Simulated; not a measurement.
Results of a calculation; reference values are marked as such.
All-electron atom: the antimony ion Sb3+ in [Ar] 3d10 4s2 4p5 4d10 5s2 5d1 (not the ground configuration). Code: a radial shooting solver on a logarithmic mesh with Libxc functionals. Model: scalar-relativistic Kohn-Sham, Wu-Cohen GGA, spin-polarised, spherical densities, finite nucleus; open shells are filled with parallel spins first (spin-orbit coupling, left out, can overturn this in heavy ions); Fermi nuclear charge, rms radius 4.6802 fm.

X-ray form factor f0, the Fourier transform of the density (f0(0) = 48):

sin(theta)/lambda (1/angstrom),f0 (electrons)
0.05,47.326
0.1,45.543
0.15,43.144
0.2,40.522
0.25,37.882
0.3,35.323
0.4,30.649
0.5,26.752
0.6,23.669
0.8,19.454
1,16.681
1.25,13.845
1.5,11.306
2,7.631

Time and hardware: the run behind this took 0.29 s on one thread (processor not recorded).
